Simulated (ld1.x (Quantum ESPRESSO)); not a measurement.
Ag (Z = 47) ultrasoft: all-electron and pseudo phase curves

Ag (Z = 47), ultrasoft, made with ld1.x (Quantum ESPRESSO) 7.5 (Wu–Cohen, fully relativistic). Core [Kr], reference 4d9 5s0 5p0 (charge +2). Waves: 5s (bound, empty): rcut 1.90, rcutus 2.10 bohr; 5s channel at 2.4 Ry: rcut 1.90, rcutus 2.10 bohr; 5p (bound, empty): rcut 2.70, rcutus 2.85 bohr; 5p channel at 0.3 Ry: rcut 2.70, rcutus 2.85 bohr; 4d (bound): rcut 1.20, rcutus 1.45 bohr; 4d channel at 0.9 Ry: rcut 1.20, rcutus 1.45 bohr. Local part: all-electron potential smoothed inside 1.10 bohr (lloc = -1). Core correction: none. Augmentation charge: built from norm-conserving waves at rcut, not smoothed further.

Open shells are filled in proportion to 2j + 1 (rel_dist='average').

The phase is arctan(r·u′/u) with u = r·R(r), unwrapped; energies in Ry, scanned from -4 to 5 Ry. A pole is an energy at which the radial function vanishes at the test radius. The pseudo phase is shifted by a multiple of π to meet the all-electron one at the reference energy, and phase errors are pseudo minus all-electron; the curves can meet again beyond the range given. Levels narrower than the energy grid can be missing from the lists of poles.

Q: For each channel, where are the poles, and over which energies does the pseudopotential scatter like the atom?

A:

| channel | radius (bohr) | reference energy (Ry) | poles, all-electron | poles, pseudo | unbroken range about the reference energy with phases within 0.05 rad | phase error 1 Ry above the reference energy (rad) |
| --- | --- | --- | --- | --- | --- | --- |
| s | 3.10 | -1.52 | -0.74 | -0.75 | the whole range | -0.001 |
| p1/2 | 3.10 | -1.07 | 0.12 | -0.00, 0.71 | -1.5 to 0.0 | +0.021 |
| p3/2 | 3.10 | -1.03 | 0.25 | 0.25, 2.06 | below 0.8 | +0.005 |
| d3/2 | 3.10 | -2.15 | -2.10, 1.99 | -2.10, 1.99 | below 2.4 | +0.000 |
| d5/2 | 3.10 | -2.11 | -2.05, 2.02 | -2.05, 2.02 | the whole range | +0.000 |

Note: ghost states, extra bound levels that the all-electron valence spectrum of the same l lacks: s at -296.2 eV, p3/2 at -115.9 eV, d5/2 at -98.5 eV, p1/2 at -90.6 eV. A true bound ghost makes a file unfit for plane-wave use.

Phases in the p3/2 channel:

```
E (Ry)  all-electron  pseudo
 -4.00         1.369   1.377
 -3.52         1.346   1.355
 -3.04         1.314   1.323
 -2.56         1.263   1.272
 -2.08         1.167   1.177
 -1.60         0.916   0.927
 -1.12        -0.195  -0.194
 -0.64        -1.235  -1.230
 -0.16        -1.478  -1.472
  0.32        -1.583  -1.586
  0.80        -1.654  -1.706
  1.28        -1.723  -3.512
  1.76        -1.813  -4.650
  2.24        -1.982  -4.736
  2.72        -2.509  -4.783
  3.20        -3.855  -4.822
  3.68        -4.356  -4.864
  4.16        -4.514  -4.917
  4.64        -4.591  -4.997
```

The run behind this took 2.6 s (wall time) on one thread (processor not recorded).
